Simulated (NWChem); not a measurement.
|  | SMILES | formula | geometry optimised at |
|---|---|---|---|
| A | C#CC1OCO1 | C4H4O2 | PBE0/def2-SVP |
| B | CC(=O)[SiH2]F | C2H5FOSi | B3LYP/6-31G* (spherical d) |
| C | C([C@H]1OC=C1)=O | C4H4O2 | PBE0/def2-SVP |
| D | O=C1CC=CO1 | C4H4O2 | PBE0/def2-SVP |

Q: Rank by dipole moment, lowest first, as NWChem gives it at BLYP/def2-TZVP. Flexible species stand in one conformer each, which need not be the lowest.

A: A (0.20 D), B (1.38 D), C (2.65 D), D (3.70 D)
